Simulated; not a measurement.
Values are calculated unless marked as measured or tabulated.
Neutral ruthenium, configuration [Ar] 3d10 4s2 4p5 4d7 5s1 4f1 (not the ground configuration). Level of theory: scalar-relativistic Kohn-Sham, AM05, spin-polarised, spherical densities, finite nucleus; open shells are filled with parallel spins first (spin-orbit coupling, left out, can overturn this in heavy ions); Fermi nuclear charge, rms radius 4.4809 fm (a radial shooting solver on a logarithmic mesh with Libxc functionals).

Unscreened Slater integrals over Kohn-Sham orbitals (cm^-1). They are taken over the spin-up orbitals.

integral,value
"F0(4f,4f)",11785
"F2(4f,4f)",7142.1
"F4(4f,4f)",4964.2
"F6(4f,4f)",3751.1
"F0(4f,5s)",14108
"G3(4f,5s)",29.173
"F0(4f,4d)",14111
"F2(4f,4d)",227.17
"F4(4f,4d)",15.030
"G1(4f,4d)",6.3654
"G3(4f,4d)",3.4979
"G5(4f,4d)",2.3575
"F0(4f,4p)",14111
"F2(4f,4p)",116.93
"G2(4f,4p)",1.0093
"G4(4f,4p)",0.64387
"F0(5s,5s)",69616
"F0(5s,4d)",83875
"G2(5s,4d)",15778
"F0(5s,4p)",87493
"G1(5s,4p)",5887.2
"F0(4d,4d)",131170
"F2(4d,4d)",64974
"F4(4d,4d)",42271
"F0(4d,4p)",149420
"F2(4d,4p)",72532
"G1(4d,4p)",90431
"G3(4d,4p)",55066
"F0(4p,4p)",177270
"F2(4p,4p)",92983

Derived for the open shells (J is the average intra-shell exchange parameter used in DFT+U). 4p: J = F2/5 = 18600 cm^-1. 4d: Racah B = F2/49 - 5 F4/441 = 846.7 cm^-1, C = 35 F4/441 = 3355 cm^-1, C/B = 3.96, F4/F2 = 0.651, J = (F2 + F4)/14 = 7660 cm^-1. 4f: F4/F2 = 0.695, F6/F2 = 0.525, J = (286 F2 + 195 F4 + 250 F6)/6435 = 613.6 cm^-1.

Timing: the calculation behind this took 0.31 s on one thread (processor not recorded).
